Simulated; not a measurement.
The meitnerium ion Mt+, configuration [Rn] 5f14 6d6 7s2 (not the ground configuration).

Method: scalar-relativistic Kohn-Sham, r2SCAN, spin-polarised, spherical densities, finite nucleus; open shells are filled with parallel spins first (spin-orbit coupling, left out, can overturn this in heavy ions); meta-GGA in the generalised Kohn-Sham scheme; Fermi nuclear charge, rms radius 6.02 fm (estimated from 0.836 A^(1/3) + 0.57 fm); computed with a radial shooting solver on a logarithmic mesh with Libxc functionals.

Energy parts (eV):
part                       energy
total                 -1186269.40
kinetic                1534494.91
electron-nucleus      -3128620.41
Hartree                 425463.74
exchange-correlation    -17607.63

Orbitals (lengths in bohr, moments of r in powers of bohr; <r^-3> diverges for s and p1/2):
| orbital | occ. | eigenvalue (eV) | <1/r> | <r^2> | <r^-3> |
|---|---|---|---|---|---|
| 1s down | 1 | -178660.4 | 174.5 | 0.0001548 | - |
| 1s up | 1 | -178660.4 | 174.5 | 0.0001548 | - |
| 2s up | 1 | -35933.86 | 41.25 | 0.002258 | - |
| 2s down | 1 | -35933.67 | 41.25 | 0.002258 | - |
| 2p up | 3 | -27520.70 | 30.23 | 0.002286 | 101900 |
| 2p down | 3 | -27520.53 | 30.23 | 0.002286 | 101900 |
| 3s up | 1 | -9578.530 | 14.81 | 0.01463 | - |
| 3s down | 1 | -9578.504 | 14.81 | 0.01463 | - |
| 3p up | 3 | -7319.193 | 11.82 | 0.01720 | 26540 |
| 3p down | 3 | -7319.162 | 11.82 | 0.01720 | 26540 |
| 3d up | 5 | -5861.720 | 10.67 | 0.01465 | 2419 |
| 3d down | 5 | -5861.613 | 10.67 | 0.01465 | 2419 |
| 4s up | 1 | -2704.881 | 6.476 | 0.06549 | - |
| 4s down | 1 | -2704.764 | 6.476 | 0.06549 | - |
| 4p up | 3 | -1971.485 | 5.355 | 0.08152 | 7619 |
| 4p down | 3 | -1971.408 | 5.355 | 0.08152 | 7618 |
| 4d up | 5 | -1413.942 | 4.797 | 0.08803 | 652.8 |
| 4d down | 5 | -1413.830 | 4.797 | 0.08802 | 652.8 |
| 4f up | 7 | -885.1353 | 4.438 | 0.08043 | 152.5 |
| 4f down | 7 | -885.0141 | 4.439 | 0.08043 | 152.5 |
| 5s up | 1 | -686.1911 | 3.035 | 0.2577 | - |
| 5s down | 1 | -685.8134 | 3.035 | 0.2578 | - |
| 5p up | 3 | -446.1797 | 2.514 | 0.3412 | 2094 |
| 5p down | 3 | -445.8783 | 2.513 | 0.3414 | 2092 |
| 5d up | 5 | -245.7940 | 2.143 | 0.4430 | 157.4 |
| 5d down | 5 | -245.5496 | 2.142 | 0.4428 | 157.3 |
| 6s up | 1 | -124.5633 | 1.350 | 1.128 | - |
| 6s down | 1 | -123.4439 | 1.362 | 1.110 | - |
| 6p up | 3 | -63.1469 | 1.033 | 1.793 | 379.2 |
| 5f up | 7 | -61.3916 | 1.678 | 0.7075 | 25.25 |
| 5f down | 7 | -60.8800 | 1.685 | 0.6972 | 25.44 |
| 6p down | 3 | -60.6264 | 1.050 | 1.750 | 395.2 |
| 7s up | 1 | -17.6021 | 0.5178 | 6.801 | - |
| 6d up | 5 | -16.7448 | 0.6936 | 3.933 | 15.53 |
| 7s down | 1 | -15.3946 | 0.4846 | 7.584 | - |
| 6d down | 1 | -13.5861 | 0.6817 | 4.233 | 15.21 |

The highest occupied level is 6d down at -13.586 eV. Summed over all electrons, <r^2> = 70.90 bohr^2, which gives a Langevin (diamagnetic) susceptibility term of -56.2 x 10^-6 cm^3/mol. The spin density at the nucleus is 65.7 e/bohr^3 (1s 0.8, 2s -15.3, 3s 8.3, 4s 17.3, 5s -0.5, 6s -211.9, 7s 266.9). The density falls to 0.001 e/bohr^3 at r = 4.22 bohr. The electron density at the nucleus is 3.074e+07 e/bohr^3 (large components only).

Time and hardware: the calculation behind this took 0.47 s of wall time on one thread (processor not recorded).
